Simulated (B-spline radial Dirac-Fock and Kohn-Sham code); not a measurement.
**Cross section and asymmetry of the 5d5/2 subshell of Cm³⁺**

System: curium as Cm³⁺, configuration 1s2 2s2 2p6 3s2 3p6 3d10 4s2 4p6 4d10 4f14 5s2 5p6 5d10 5f6 6s2 6p6 7p1 (not the ground configuration). The computed 5d5/2 threshold is 161.7 eV; without correlation, outer thresholds are uncertain by 1 to 2 eV. With an open shell the threshold is an average over the terms of the final ion.

These are calculated numbers from a radial B-spline solver; the model is independent-particle photoionisation in a Dirac-Hartree-Slater potential with a Latter tail, all multipoles, thresholds from Dirac-Fock ΔSCF. Interchannel coupling and autoionising resonances are not included, so magnitudes near threshold are approximate.

**Question.** How do σ and β run from threshold to 400 eV kinetic energy?

**Answer.** The cross section has a minimum of 0.16 Mb near 164 eV kinetic energy, a Cooper minimum, where a dipole matrix element changes sign; it needs a radial node in the bound orbital. It is largest at the lowest energy, 1.41 Mb. β ranges from -0.69 (at 163.6 eV) to 1.69.

```tsv
kinetic energy (eV)	σ (Mb)	β
1.5	1.41	0.23
2.3	1.38	0.37
3.7	1.33	0.54
5.7	1.25	0.76
9.0	1.13	1.01
14.0	0.978	1.29
21.9	0.775	1.54
34.2	0.553	1.69
53.5	0.357	1.54
83.7	0.221	0.73
130.9	0.163	-0.44
204.6	0.159	-0.62
319.9	0.162	-0.05
```
